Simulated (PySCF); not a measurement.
A PySCF script (with the pyscf-properties extension) for the NMR shieldings of `InChI=1S/GeH8O4Si2/c1-4-6-5-7(2)3/h2-3,7H,6H2,1H3`, on a GFN2-xTB geometry:

```python
import basis_set_exchange as bse
import numpy as np
from pyscf import gto, dft
from pyscf.prop import nmr

atoms = """
O    -0.672580    1.313055   -0.875527
Si   -1.744986    0.148491   -0.437265
O    -2.232026    0.522906    1.054202
O    -1.056493   -1.306026   -0.417231
Si    0.403347   -1.937814   -0.077937
O     1.563304   -0.813105   -0.061716
Ge    1.939948    0.856020    0.279082
H    -0.400404    1.331980   -1.788889
H    -2.818004    0.051980   -1.407746
H    -2.308486    1.436678    1.314408
H     0.711400   -2.788332   -1.219318
H     0.306018   -2.554845    1.238098
H     2.032541    1.560401   -1.042071
H     3.307451    0.740056    0.902212
H     0.964558    1.446545    1.244334
"""
names = dict.fromkeys(["O", "Si", "Ge", "H"], "pcSseg-1")
basis = {el: gto.basis.parse(bse.get_basis(n, elements=[el], fmt="nwchem")) for el, n in names.items()}
mol = gto.M(atom=atoms, basis=basis, charge=0, verbose=0)
mf = dft.RKS(mol, xc="PBE0")
mf.grids.level = 2
mf.grids.alignment = dft.numint.BLKSIZE   # the property module wants whole blocks of grid points
mf.conv_tol = 1e-9
mf.kernel()

calc = nmr.RKS(mf)   # GIAO
C = mf.mo_coeff
Co = C[:, mf.mo_occ > 0]
resp = mf.gen_response(singlet=True, hermi=2)
def vind(x):   # induced exchange potential for any number of trial vectors
    d = np.einsum("pi,xij,qj->xpq", C, 2 * x.reshape(-1, C.shape[1], Co.shape[1]), Co, optimize=True)
    return np.einsum("xpq,pi,qj->xij", resp(d - d.transpose(0, 2, 1)), C, Co, optimize=True).ravel()
mo1, _ = nmr.rhf.solve_mo1(calc, with_cphf=vind)
sigma = calc.kernel(mo1)
for i, s in enumerate(sigma):   # ppm
    print("%2d %-2s %9.2f" % (i, mol.atom_pure_symbol(i), np.trace(s) / 3))
```

Q: What are the results?

A: 
```
 0 O     252.26
 1 Si    410.89
 2 O     285.40
 3 O     225.09
 4 Si    388.80
 5 O     310.47
 6 Ge   1415.93
 7 H      29.86
 8 H      27.10
 9 H      29.45
10 H      26.70
11 H      26.57
12 H      26.76
13 H      26.65
14 H      26.30
```

These numbers come from an equivalent density-fitted implementation of the same equations, which agrees with the script to about 0.01 ppm for H and up to a few tenths of a ppm for heavy atoms, so last digits may differ.

Relativistic effects, spin–orbit coupling among them, are left out; they matter for Ge and for the light atoms bonded to it.

Size and cost of the density-fitted run: 197 basis functions, 82 s wall time on 1 thread of an Arm Neoverse N1, shared host; peak memory 1 GiB.
